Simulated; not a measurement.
The ytterbium ion Yb4+, configuration [Xe] 4f12.

All-electron calculation, Dirac Kohn-Sham, LDA (Slater exchange, VWN5 correlation), spin-unpolarised, spherical densities, point nucleus; open shells fill j = l - 1/2 first. Program: a radial shooting solver on a logarithmic mesh with Libxc functionals.

Energy parts (Ry):
| part | energy |
|---|---|
| total | -28127.9475 |
| kinetic | 31249.6597 |
| electron-nucleus | -69608.9103 |
| Hartree | 10799.2123 |
| exchange-correlation | -567.9092 |

Orbitals (lengths in bohr, moments of r in powers of bohr; <r^-3> diverges for s and p1/2):
[
 {"orbital": "1s1/2", "occ.": "2", "eigenvalue (Ry)": "-4495.907", "<r^-3>": "-", "<r^4>": "7.571e-07", "<r>": "0.01967", "small-component weight": "6.89e-02"},
 {"orbital": "2s1/2", "occ.": "2", "eigenvalue (Ry)": "-764.7812", "<r^-3>": "-", "<r^4>": "0.0001158", "<r>": "0.08280", "small-component weight": "1.55e-02"},
 {"orbital": "2p1/2", "occ.": "2", "eigenvalue (Ry)": "-729.8351", "<r^-3>": "-", "<r^4>": "0.00007048", "<r>": "0.06875", "small-component weight": "1.55e-02"},
 {"orbital": "2p3/2", "occ.": "4", "eigenvalue (Ry)": "-652.9691", "<r^-3>": "13460", "<r^4>": "0.00009821", "<r>": "0.07625", "small-component weight": "1.42e-02"},
 {"orbital": "3s1/2", "occ.": "2", "eigenvalue (Ry)": "-175.6283", "<r^-3>": "-", "<r^4>": "0.004360", "<r>": "0.2165", "small-component weight": "5.02e-03"},
 {"orbital": "3p1/2", "occ.": "2", "eigenvalue (Ry)": "-160.1865", "<r^-3>": "-", "<r^4>": "0.003887", "<r>": "0.2062", "small-component weight": "4.96e-03"},
 {"orbital": "3p3/2", "occ.": "4", "eigenvalue (Ry)": "-143.8803", "<r^-3>": "2970", "<r^4>": "0.004974", "<r>": "0.2203", "small-component weight": "4.58e-03"},
 {"orbital": "3d3/2", "occ.": "4", "eigenvalue (Ry)": "-117.5239", "<r^-3>": "508.9", "<r^4>": "0.003451", "<r>": "0.1936", "small-component weight": "4.46e-03"},
 {"orbital": "3d5/2", "occ.": "6", "eigenvalue (Ry)": "-113.9594", "<r^-3>": "441.0", "<r^4>": "0.003722", "<r>": "0.1979", "small-component weight": "4.36e-03"},
 {"orbital": "4s1/2", "occ.": "2", "eigenvalue (Ry)": "-37.85214", "<r^-3>": "-", "<r^4>": "0.1048", "<r>": "0.4872", "small-component weight": "1.63e-03"},
 {"orbital": "4p1/2", "occ.": "2", "eigenvalue (Ry)": "-31.60253", "<r^-3>": "-", "<r^4>": "0.1164", "<r>": "0.4946", "small-component weight": "1.55e-03"},
 {"orbital": "4p3/2", "occ.": "4", "eigenvalue (Ry)": "-27.87356", "<r^-3>": "679.2", "<r^4>": "0.1495", "<r>": "0.5268", "small-component weight": "1.40e-03"},
 {"orbital": "4d3/2", "occ.": "4", "eigenvalue (Ry)": "-17.57192", "<r^-3>": "100.6", "<r^4>": "0.2011", "<r>": "0.5503", "small-component weight": "1.22e-03"},
 {"orbital": "4d5/2", "occ.": "6", "eigenvalue (Ry)": "-16.88888", "<r^-3>": "85.49", "<r^4>": "0.2180", "<r>": "0.5616", "small-component weight": "1.18e-03"},
 {"orbital": "5s1/2", "occ.": "2", "eigenvalue (Ry)": "-7.61997", "<r^-3>": "-", "<r^4>": "3.364", "<r>": "1.163", "small-component weight": "3.58e-04"},
 {"orbital": "5p1/2", "occ.": "2", "eigenvalue (Ry)": "-5.81297", "<r^-3>": "-", "<r^4>": "5.130", "<r>": "1.279", "small-component weight": "2.94e-04"},
 {"orbital": "5p3/2", "occ.": "4", "eigenvalue (Ry)": "-5.27348", "<r^-3>": "97.33", "<r^4>": "6.708", "<r>": "1.370", "small-component weight": "2.59e-04"},
 {"orbital": "4f5/2", "occ.": "6", "eigenvalue (Ry)": "-4.27850", "<r^-3>": "14.08", "<r^4>": "0.9071", "<r>": "0.6916", "small-component weight": "7.78e-04"},
 {"orbital": "4f7/2", "occ.": "6", "eigenvalue (Ry)": "-4.16979", "<r^-3>": "13.47", "<r^4>": "0.9717", "<r>": "0.7022", "small-component weight": "7.61e-04"}
]

The highest occupied level is 4f7/2 at -56.733 eV. Summed over all electrons, <r^2> = 29.52 bohr^2, which gives a Langevin (diamagnetic) susceptibility term of -23.4 x 10^-6 cm^3/mol. The density falls to 0.001 e/bohr^3 at r = 2.93 bohr.

Timing: the run behind this took 0.25 s on one thread (processor not recorded).
